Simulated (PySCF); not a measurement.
A species of formula C4H11ClSi2 has this rotational fingerprint, computed with PBE0-D3(BJ)/def2-SVP geometry optimisation, gas phase in PySCF:

- Rotational constants: A = 1649, B = 1290, C = 887.9 MHz
- Dipole components: |μa| = 0.76 D, |μb| = 2.35 D, |μc| = 0.02 D
- Inertial defect: -129.15 u·Å²
- κ: 0.06

Question: Which candidate fits, each taken in the one conformer that was computed?
A. `[CH2:1]=[CH:2][CH2:3][SiH2:4][SiH2:5][CH2:6][Cl:7]` with C1–C2–C3–Si4 115°, C2–C3–Si4–Si5 -55°, C3–Si4–Si5–C6 58°, Si4–Si5–C6–Cl7 48°
B. `[CH3:1][Si:2]1([CH2:3][Cl:4])[CH2:5][SiH2:6][CH2:7]1` with C1–Si2–C3–Cl4 179°
C. `[CH3:1][Si@H:2]1[CH2:3][Si@@H:4]([CH2:5][Cl:6])[CH2:7]1` with C3–Si4–C5–Cl6 -64°, C1–Si2–C3–Si4 103°, Si2–C3–Si4–C5 -101°, C3–Si4–C7–Si2 -13°, C1–Si2–C7–Si4 -103°

Answer: B. It is C[Si]1(CCl)C[SiH2]C1, an asymmetric top. The candidates at the same level (rigid rotor, commonest isotopes):

| SMILES | A (MHz) | B (MHz) | C (MHz) | μa (D) | μb (D) | μc (D) | Δ (u·Å²) | point group | rotor |
| --- | --- | --- | --- | --- | --- | --- | --- | --- | --- |
| C[Si@H]1C[Si@@H](CCl)C1 | 2540 | 811.0 | 745.9 | 1.46 | 0.05 | 1.18 | -144.58 | C1 | near-prolate asymmetric top |
| C[Si]1(CCl)C[SiH2]C1 | 1649 | 1290 | 887.9 | 0.76 | 2.35 | 0.02 | -129.15 | – | asymmetric top |
| C=CC[SiH2][SiH2]CCl | 1492 | 1069 | 821.0 | 0.73 | 0.06 | 1.22 | -196.08 | C1 | asymmetric top |

`C[Si@H]1C[Si@@H](CCl)C1` has A 54 % too high; `C=CC[SiH2][SiH2]CCl` has B 17 % too low. No structure here is proved a minimum.

Cost: 3 timed runs behind this (PBE0-D3(BJ)/def2-SVP geometry optimisation; inputs of 18 atoms) took 79 s to 4.5 min of wall time each, on one thread of Intel Xeon Platinum 8559C (where recorded). Some hosts were shared, so the times are rough.
